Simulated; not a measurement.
`[SiH3]O[CH2][SnH3]` + HI → `[SiH3]OCI` + `[SnH4]`  (substitution at a C–Sn bond)

Calculated with an electronic-structure code (gas phase, PBE0-D4/def2-TZVP geometries, no zero-point term in ΔE). CBS: MP2 limit from def2 TZ/QZ plus the TZ coupled-cluster correction, frozen cores. Elements past krypton have def2 core potentials. For I, Sn outer-core shells are correlated without core-valence functions, which leaves a few kJ/mol of doubt a bond. Each species was taken in one conformer, which may not be the lowest.

`[SiH3]O[CH2][SnH3]`:

Cartesian coordinates in Å:
```
Si -1.141 1.397 1.067
O 0.305 0.623 0.947
C 0.904 0.320 -0.298
Sn 0.596 -1.764 -0.829
H -1.388 1.596 2.513
H -1.091 2.703 0.353
H -2.236 0.587 0.463
H 0.529 0.964 -1.104
H 1.978 0.500 -0.216
H 1.264 -2.075 -2.373
H 1.358 -2.753 0.333
H -1.078 -2.099 -0.854
```

HI:

Z-matrix (Å, degrees):
```
I
H 1 1.610
```

`[SiH3]OCI`:

Z-matrix (Å, degrees):
```
Si
O 1 1.663
H 1 1.482 2 111.0
H 1 1.479 2 105.0 3 119.7
H 1 1.487 2 109.0 3 -121.1
C 2 1.364 1 124.6 3 82.4
I 6 2.191 2 113.6 1 -67.9
H 6 1.091 2 113.6 1 49.8
H 6 1.087 2 110.2 1 176.0
```

`[SnH4]`:

Cartesian coordinates in Å:
```
Sn 0.000 0.000 0.000
H 1.286 0.785 0.796
H -1.459 0.810 0.344
H -0.104 -1.612 0.541
H 0.277 0.018 -1.681
```

```
             species  SCS-MP2/def2-QZVPP energy (Eh)
`[SiH3]O[CH2][SnH3]`                      -620.82543
                  HI                      -297.84757
         `[SiH3]OCI`                      -702.50895
            `[SnH4]`                      -216.16383
```

Question: Work out ΔE.

Answer: ΔE = (-702.50895) + (-216.16383) − (-620.82543) − (-297.84757) = 0.00022 Eh = +0.6 kJ/mol. CCSD(T)/CBS gives +1.8 kJ/mol.

Largest T1 diagnostic among the species: 0.013.

From PBE to PBE0 (25 % exact exchange), in def2-TZVPP and without D4, ΔE moves by +3.0 kJ/mol.

Wall-clock times of runs on species here (2 to 12 atoms): PBE0-D4/def2-TZVPP single point (4 runs), 0.35 to 2.7 s each on 2 to 4 threads; PBE0-D4/def2-TZVP relaxation (4 runs), 2 to 53 s each on 2 to 4 threads; MP2/def2-QZVPP single point (2 runs), 16 to 18 s each on 4 threads; CCSD(T)/def2-TZVPP single point (4 runs), 0.8 s to 2.3 min each on 2 to 4 threads. They ran on various AMD EPYC, Arm Neoverse and Intel Xeon processors (where recorded). Some hosts were shared with other jobs. The program was a development build.
